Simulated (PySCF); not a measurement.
# Peak assignment

Atoms are numbered as in `[CH2:1]=[CH:2][C:3]#[C:4]/[CH:5]=[CH:6]/[CH:7]=[CH2:8]`. Hydrogens are named by the atom that carries them. Ha(C1) is cis to C3; Ha(C8) is cis to C6; Hb(C1) is trans to C3; Hb(C8) is trans to C6.

Theoretical values (PySCF 2.14): PBE0/pcSseg-1 with gauge-including orbitals, structure optimised with GFN2-xTB. Non-relativistic Hamiltonian, one computed conformer, isolated molecule.

Scale: 13C (σref 186.93) and 1H (σref 31.72) against TMS (reference shieldings calculated alike).

Problem. Assign these signals to the numbered atoms. 13C{1H} NMR (computed): δ 152.3, 145.3, 136.0, 127.4, 125.4, 119.9, 104.5, 101.1.

Solution. 
152.3 → C6, alkene CH: an sp2 carbon of a C=C bond
145.3 → C7, alkene CH
136.0 → C1, terminal =CH2 carbon: the olefinic region
127.4 → C8, terminal =CH2 carbon
125.4 → C2, alkene CH: as expected for a trigonal carbon in a double bond
119.9 → C5, alkene CH
104.5 → C3, alkyne carbon: the triple bond shields along its axis, which puts it between sp3 and sp2 carbons
101.1 → C4, alkyne carbon

Problem. Assign these signals to the numbered atoms. 1H NMR (600 MHz, computed): δ 6.88 (m, 1H), 6.68 (m, 1H), 6.30 (m, 1H), 6.04 (m, 1H), 6.02 (d, 1H), 5.84 (m, 1H), 5.63 (m, 1H), 5.53 (m, 1H).

Solution. 
```tsv
δ (ppm)	atoms	environment	reason
6.88	H(C6)	hydrogen on an alkene CH	attached to an sp2 carbon and in the plane of the double bond
6.68	H(C7)	hydrogen on an alkene CH	–
6.30	H(C2)	hydrogen on an alkene CH	–
6.04	Ha(C1)	hydrogen on a terminal =CH2 carbon	attached to an sp2 carbon and in the plane of the double bond
6.02	H(C5)	hydrogen on an alkene CH	a vinylic proton, deshielded by the sp2 carbon and the C=C anisotropy
5.84	Hb(C1)	hydrogen on a terminal =CH2 carbon	a vinylic proton, deshielded by the sp2 carbon and the C=C anisotropy
5.63	Ha(C8)	hydrogen on a terminal =CH2 carbon	–
5.53	Hb(C8)	hydrogen on a terminal =CH2 carbon	–
```

Ha(C1) and H(C5); Ha(C8) and Hb(C8) lie closer than the usual error of such a calculation, so a measured spectrum could show them in the other order.

Shifts are as computed. Against solution values, carbons near 30 ppm lie about +3 ppm off and those near 130 ppm about +5 ppm (rms about the fit 2.1 ppm; single classes can miss by 10 ppm). Of 1328 compounds with measured shifts, 309 miss one by over three times the rms of a fit or turn the order of signals round; such compounds aren't used in these exercises. Signals without a measured value on file couldn't be tested in this way; 1H shifts scatter by 0.2 ppm about their fit, and single ones miss by 0.5 ppm. Multiplicities follow the n + 1 count of equivalent neighbours, as no J values were calculated; m marks all less simple cases, F and P coupling included.

Cost: the PBE0/pcSseg-1 NMR shielding run behind this (16 atoms in its input) needed 20 s (wall time) on one thread of Arm Neoverse V2, with a peak memory of 0.79 GiB. The host was shared, so the time is rough.
